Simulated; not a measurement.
Ra II, configuration [Hg] 6p5 7s2 (not the ground configuration).

All-electron calculation, Dirac Kohn-Sham, B86b exchange with PBE correlation, spin-unpolarised, spherical densities, point nucleus; open shells fill j = l - 1/2 first. Program: a radial shooting solver on a logarithmic mesh with Libxc functionals.

Energy parts (eV):
total: -681677.84
kinetic: 817787.56
electron-nucleus: -1743748.26
Hartree: 256337.76
exchange-correlation: -12054.90

Orbitals (lengths in bohr, moments of r in powers of bohr):
orbital  occ.  eigenvalue (eV)   <1/r>
1s1/2       2        -104041.1   113.8
2s1/2       2        -19107.62   28.50
2p1/2       2        -18393.70   28.40
2p3/2       4        -15316.55   21.65
3s1/2       2        -4746.018   10.40
3p1/2       2        -4423.006   10.30
3p3/2       4        -3722.503   8.524
3d3/2       4        -3204.559   8.426
3d5/2       6        -3059.393   8.052
4s1/2       2        -1171.633   4.445
4p1/2       2        -1028.337   4.331
4p3/2       4        -850.0273   3.719
4d3/2       4        -619.9357   3.533
4d5/2       6        -586.8344   3.402
4f5/2       6        -285.7134   3.112
4f7/2       8        -277.4834   3.062
5s1/2       2        -251.1813   1.928
5p1/2       2        -197.9806   1.813
5p3/2       4        -158.8842   1.589
5d3/2       4         -81.8723   1.353
5d5/2       6         -76.3146   1.305
6s1/2       2         -43.8840  0.7942
6p1/2       2         -29.5156  0.6947
6p3/2       3         -23.5180  0.6081
7s1/2       2          -9.0020  0.3100

The highest occupied level is 7s1/2 at -9.002 eV. The density falls to 0.001 e/bohr^3 at r = 5.24 bohr. Summed over all electrons, <r^2> = 88.76 bohr^2, which gives a Langevin (diamagnetic) susceptibility term of -70.3 x 10^-6 cm^3/mol.

Cost: the run behind this took 0.23 s of wall time on one thread (processor not recorded).
